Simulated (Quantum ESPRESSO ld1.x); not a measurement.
Fm LXXI, 30 electrons, occupied as [Ar] 3d10 4s2. All-electron calculation, scalar-relativistic Kohn-Sham, exchange-only LDA, spin-polarised, spherical densities, point nucleus. Program: ld1.x of Quantum ESPRESSO 7.5.

Normalised radial functions P(r) = r R(r), r in bohr:

r              3s       3p      3d
0.001834   1.0091   0.0772  0.0008
0.002068   1.0596   0.0929  0.0011
0.002313   1.1043   0.1103  0.0015
0.002608   1.1482   0.1325  0.0020
0.002941   1.1862   0.1590  0.0027
0.003289   1.2144   0.1882  0.0037
0.003708   1.2348   0.2252  0.0050
0.004181   1.2422   0.2689  0.0068
0.004714   1.2335   0.3203  0.0093
0.005273   1.2079   0.3761  0.0124
0.005945   1.1585   0.4453  0.0169
0.006703   1.0826   0.5252  0.0229
0.007498   0.9848   0.6102  0.0305
0.008454   0.8482   0.7129  0.0413
0.009531   0.6761   0.8277  0.0557
0.01075    0.4674   0.9542  0.0750
0.01202    0.2400   1.0813  0.0986
0.01355   -0.0359   1.2247  0.1316
0.01528   -0.3392   1.3713  0.1747
0.01709   -0.6385   1.5052  0.2264
0.01927   -0.9632   1.6377  0.2969
0.02173   -1.2736   1.7478  0.3864
0.0245    -1.5464   1.8218  0.4984
0.0274    -1.7429   1.8446  0.6265
0.03089   -1.8634   1.8031  0.7918
0.03483   -1.8624   1.6769  0.9883
0.03896   -1.7299   1.4694  1.2000
0.04393   -1.4318   1.1417  1.4551
0.04953   -0.9698   0.7031  1.7334
0.05585   -0.3603   0.1632  2.0244
0.06246    0.3087  -0.4113  2.2939
0.07043    1.0771  -1.0660  2.5609
0.07941    1.8250  -1.7100  2.7817
0.08882    2.4311  -2.2477  2.9234
0.1001     2.9083  -2.6974  2.9838
0.1129     3.1512  -2.9656  2.9327
0.1273     3.1364  -3.0213  2.7636
0.1424     2.9055  -2.8801  2.5063
0.1605     2.4787  -2.5512  2.1456
0.181      1.9476  -2.0960  1.7321
0.2025     1.4372  -1.6231  1.3366
0.2283     0.9475  -1.1349  0.9427
0.2574     0.5636  -0.7217  0.6117
0.2902     0.2992  -0.4131  0.3614
0.3246     0.1478  -0.2208  0.2009
0.366      0.0607  -0.0995  0.0955
0.4126     0.0213  -0.0388  0.0397
0.4615     0.0068  -0.0139  0.0152
0.5204     0.0017  -0.0039  0.0046
0.5867     0.0003  -0.0009  0.0012
0.6615     0.0001  -0.0002  0.0002
0.74       0.0000  0.0000  0.0000
0.8343     0.0000  0.0000  0.0000

3s: eigenvalue -11575.0 eV, 2 radial nodes at r = 0.0134, 0.0594 bohr, <r> = 0.128 bohr, 90 % of the charge inside 0.187 bohr. 3p: eigenvalue -10064.5 eV, 1 radial node at r = 0.0577 bohr, <r> = 0.133 bohr, 90 % of the charge inside 0.198 bohr. 3d: eigenvalue -8990.0 eV, 0 radial nodes, <r> = 0.121 bohr, 90 % of the charge inside 0.185 bohr.

Time and hardware: the run behind this took 0.75 s on one thread of Intel Xeon at 2.6 GHz. The host was shared, so the time is rough.
